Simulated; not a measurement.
cis-Ti(THF)2Br4 (C8H16Br4O2Ti). Charge 0, multiplicity 1. Geometry PBE-D4/def2-SVP, basis def2-TZVP.

```json
{"run": "A", "HOMO (eV)": "-7.19", "LUMO (eV)": "-3.16"}
{"run": "B", "HOMO (eV)": "-6.18", "LUMO (eV)": "-4.10"}
{"run": "C", "HOMO (eV)": "-6.00", "LUMO (eV)": "-3.88"}
{"run": "D", "HOMO (eV)": "-6.31", "LUMO (eV)": "-3.94"}
```

Single mean-field runs in def2-TZVP are fitted with def2-universal-jkfit. Another isomer (singlet) lies 0.06 eV lower at PBE0-D4/def2-TZVP; other spin states weren't run for this one.

The runs used LDA (SPW92), PBE, PBE0, r2SCAN. Estimate which is which.

A PBE0 (25 % exact exchange); B LDA (SPW92) (0 % exact exchange); C PBE (0 % exact exchange); D r2SCAN (0 % exact exchange). Exact exchange lowers occupied and raises empty levels; among semilocal functionals meta-GGAs tend to open the gap a little, and such runs are hard to tell apart. The gap grows from 2.07 eV (LDA (SPW92)) to 4.02 eV (PBE0).

Run times: 4 timed runs behind this (inputs of 31 atoms) took 3.8 to 5.5 s of wall time each, on one NVIDIA H100 GPU, with 2 threads of AMD EPYC 7R13. The hosts and some GPUs were shared, so the times are rough. The program was a development build.
